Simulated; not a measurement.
Species: Tc. Configuration: [Kr] 4d4 5s2 6s1 (not the ground configuration). All-electron calculation, scalar-relativistic Kohn-Sham, BP86, spin-polarised, spherical densities, finite nucleus; open shells are filled with parallel spins first (spin-orbit coupling, left out, can overturn this in heavy ions); Fermi nuclear charge, rms radius 4.4112 fm. Program: a radial shooting solver on a logarithmic mesh with Libxc functionals.

X-ray form factor f0, the Fourier transform of the density (f0(0) = 43):

sin(theta)/lambda (1/angstrom)  f0 (electrons)
0.05                                    41.370
0.1                                     39.007
0.15                                    36.446
0.2                                     33.787
0.25                                    31.320
0.3                                     29.092
0.4                                     25.308
0.5                                     22.346
0.6                                     20.029
0.8                                     16.446
1                                       13.447
1.25                                    10.352
1.5                                      8.165
2                                        5.944

The calculation behind this took 0.36 s on one thread (processor not recorded).
